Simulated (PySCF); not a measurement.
Input for PySCF:
```python
from pyscf import gto, scf, mcscf
import numpy

mol = gto.M(
    atom='''
F     2.31170000   -0.42100000   -1.24130000
Ge    1.49920000    0.16900000    0.11660000
F     2.39310000   -0.28480000    1.46670000
F     1.56380000    1.85640000    0.01720000
O    -0.03660000   -0.42770000    0.20990000
Si   -1.66210000   -0.24150000   -0.09690000
H    -1.81360000    0.41760000   -1.39430000
H    -2.17920000    0.57240000    1.00280000
H    -2.07620000   -1.64030000   -0.08080000
''',
    basis='sto-3g',
    verbose=4,
)

mf = scf.RHF(mol)
mf.kernel()
mc = mcscf.CASSCF(mf, 4, 2)
mc.fix_spin_(ss=0.0)
mc.kernel()
occ = numpy.linalg.eigvalsh(mc.fcisolver.make_rdm1(mc.ci, mc.ncas, mc.nelecas))[::-1]
ss = mc.fcisolver.spin_square(mc.ci, mc.ncas, mc.nelecas)[0]
print('natural occupations', occ.round(4), ' <S^2>', round(ss, 4))
```

**Question.** What is the computed SCF-reference Mulliken (on the basis functions themselves) charges in atom order (CASSCF(2,4)/STO-3G (PySCF))?

**Answer.** F1 -0.34, Ge2 1.34, F3 -0.34, F4 -0.35, O5 -0.67, Si6 0.85, H7 -0.16, H8 -0.16, H9 -0.15

**Question.** Estimate the SCF-reference HOMO energy that CASSCF(2,4)/STO-3G returns for this input.

**Answer.** -9.14 eV

**Question.** What is the computed SCF-reference HOMO-LUMO gap (CASSCF(2,4)/STO-3G)?

**Answer.** 19.14 eV

**Question.** What is the computed number of basis functions (CASSCF(2,4)/STO-3G)?

**Answer.** 50

**Question.** Estimate the total energy that CASSCF(2,4)/STO-3G returns for this input.

**Answer.** -2707.165620 Ha
